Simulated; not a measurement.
Species: CH5O3Si, net charge -1, singlet state. It need not be the lowest isomer of its formula. Whether it binds its extra electron was not tested at this geometry. 
Structure (B3LYP-D3(BJ)/def2-TZVP minimum search):
SMILES: [CH2-][Si](O)(O)O
```xyz
10

C      1.2827     0.8207    -1.0325
Si     0.0972     0.0310    -0.0100
O     -0.5237    -1.3585    -0.7634
O     -1.1980     1.0738     0.3356
O      0.4025    -0.5805     1.5349
H      1.6159     1.8297    -0.7931
H      2.0562     0.2281    -1.5192
H     -0.4980    -1.1873    -1.7101
H     -1.2871     1.6559    -0.4256
H     -0.3896    -0.9629     1.9266
```
Charge -1, spin multiplicity 1.

Basis-set convergence of Hartree-Fock and MP2 correlation energies (hartree) with the program. Valence correlation only, unless marked. No spin-orbit coupling. Non-relativistic. This anion needs diffuse functions, which these sets lack.

| basis | functions | E(HF) | E(corr, MP2) |
|---|---|---|---|
| cc-pV(D+d)Z | 104 | -554.41792 | -0.80923 |
| cc-pV(T+d)Z | 229 | … | … |

Complete the blanks.


- cc-pV(T+d)Z, E(HF): -554.54599
- cc-pV(T+d)Z, E(corr, MP2): -1.03722
